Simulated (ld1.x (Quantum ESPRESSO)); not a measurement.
Np (Z = 93): PAW pseudisation with PBE, scalar-relativistic reference atom.

```json
{
  "Element": "Np (Z = 93)",
  "Generator": "ld1.x (Quantum ESPRESSO) 7.5",
  "Type": "PAW",
  "Functional": "PBE",
  "Relativity": "scalar-relativistic",
  "Frozen core": "[Xe] 4f14 5d10",
  "Valence charge": "15",
  "Reference configuration": "5f4 6s2 6p6 6d1 7s2 7p0",
  "Partial waves": "6s (bound): rcut 1.80, rcutus 2.00 bohr; 7s (bound): rcut 1.80, rcutus 2.00 bohr; 6p (bound): rcut 2.45, rcutus 2.60 bohr; 7p (bound, empty): rcut 2.45, rcutus 2.60 bohr; 6d (bound): rcut 2.95, rcutus 3.70 bohr; 6d channel at 2.6 Ry: rcut 2.95, rcutus 3.70 bohr; 5f (bound): rcut 1.25, rcutus 1.30 bohr; 5f channel at 1.55 Ry: rcut 1.25, rcutus 1.30 bohr",
  "Local potential": "all-electron potential smoothed inside 3.20 bohr (lloc = -1)",
  "Core correction": "Bessel-smoothed model core inside 0.60 bohr",
  "Augmentation charge": "PSQ, radius 1.40 bohr"
}
```

Calculated quality:

| Quantity | Value |
| --- | --- |
| Cutoffs needed | 80 Ry and 140 Ry (the cutoffs (Ry, on a coarse ladder) from which the occupation-weighted sum of valence levels, in a spherical-Bessel basis at the reference potential, stays within 10 and 1 mRy of its value at 400 Ry) |
| Ghost test | no extra level below or beside the all-electron valence levels (s, p, d, f tested) (spherical-Bessel basis up to 400 Ry, 20 bohr box) |
| Configuration tests | test run stopped at test 7 of 7 (negative rho) |
| Lowest eigenvalue of the overlap operator | 0.13 (p channel) |
| Density cutoff estimated by the generator | 321 Ry |

Generation and tests took about 3.3 s on one core of a shared server CPU.
